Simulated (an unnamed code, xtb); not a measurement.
Isomers of C3H8FNSi2 in order of energy

4 gas-phase structures of C3H8FNSi2, from a drawn sample of its isomers (lower ones may exist). Each was relaxed with GFN2-xTB; where two conformers were screened, the lower at r2SCAN-D4/def2-SVP is listed:

A. `F[Si@@H]1N[SiH2]C12CC2`, a singlet
B. `F[SiH2]C1=CCN[SiH2]1`, a singlet
C. `C#C[SiH2]N(C)[SiH2]F`, a singlet
D. `CC#C[SiH2]N[SiH2]F`, a singlet

Q: Make a reasoned guess at their ranking by r2SCAN-D4/def2-SVP single-point energy.

A: Calculated order at r2SCAN-D4/def2-SVP: A (0.000), B (0.557), D (0.760), C (1.480) eV.

Energies above the lowest of each column, in eV; the last columns are at B3LYP/def2-SVP geometries and were run for some of them only (a dash: not run or not comparable):

```
structure  GFN2-xTB  HF/STO-3G  r2SCAN-D4/def2-SVP  B3LYP/def2-SVP  CCSD(T)/def2-SVP + ΔMP2/def2-TZVPP
        A     0.000      0.000               0.000           0.000                               0.000
        B     0.041      0.232               0.557           0.406                               0.568
        D     0.081      0.784               0.760           0.293                               0.333
        C     0.592      1.307               1.480               –                                   –
```

Every level run on A puts it lowest or level with the lowest. CCSD(T)/def2-SVP + ΔMP2/def2-TZVPP orders those it was run on as A (0.000), D (0.333), B (0.568) eV. Flexible structures stand in one conformer each, not always the lowest. D keeps a small imaginary mode. Frequencies (GFN2-xTB) were run for A, B, D alone. The ΔMP2 step shifts differences by up to 0.145 eV, which makes them less sure. ΔMP2 is the change of the MP2 energy from the smaller to the larger basis.

Over these structures GFN2-xTB departs from r2SCAN-D4/def2-SVP by 0.263 eV on average once a common shift is removed. The r2SCAN-D4/def2-SVP energy: about 1.8 s on a shared host (unnamed code).

Hardware used for the timed runs behind this: 4 threads of Arm Neoverse V2. The machines were shared, and the unnamed code was a development build.
